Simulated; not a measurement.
Numerical settings for neutral copernicium, [Rn] 5f14 6d10 7s2. All-electron calculation, Dirac Kohn-Sham, PBEsol, spin-unpolarised, spherical densities, point nucleus. Program: a radial shooting solver on a logarithmic mesh with Libxc functionals. The defaults (mesh step 0.008 in ln r, mesh end at 40 bohr or more with all orbitals vanishing there, Anderson mixing 0.5 over 9 steps, residual threshold near 1e-9 with the energy settled to 1e-9 hartree or 1e-11 of itself, here a cap of 96 iterations) give E = -47513.498 hartree and 6d5/2 at -6.943 eV in 15 iterations. Run on one thread of a shared host, so times are rough (Arm Neoverse N1): 0.31 s of CPU time, 0.31 s wall, 15 iterations on 2728 mesh points. Changes against that run (0 stands for a change within the tolerance of the run):

setting                    iterations         converged  E (mhartree)  e(6d5/2) (meV)  CPU (s)
mesh step in ln r 0.02             15               yes      +0.00416               0     0.14
mesh step in ln r 0.003            15               yes             0               0     0.79
mesh step in ln r 0.05             15               yes         +1.28         -0.0547     0.08
mesh end (bohr) 400                15               yes             0               0     0.31
mesh end (bohr) 2                  14  level above zero     +2.11e+04       +7.69e+04     0.22
residual threshold 1e-13           24               yes             0               0      0.4
residual threshold 0.001            9               yes             0           -7.84     0.23
mixing 0.2                         19               yes             0               0     0.38
linear mixing, mixing 1            96                no     +1.19e+06       +6.96e+03      6.8
linear mixing, mixing 0.5          31               yes             0               0     0.49
mixing history 20                  20               yes             0               0     0.37
iteration cap 8                     8                no             0           -7.84     0.18

Settled on a wrong energy, with an occupied level pushed above zero by the early mesh end: mesh end (bohr) 2 (+21.1 hartree). Apart from these: settings that end as converged yet miss the energy by more than 1 mhartree: mesh step in ln r 0.05 (+0.00128 hartree). A mesh that ends early acts as a hard wall.
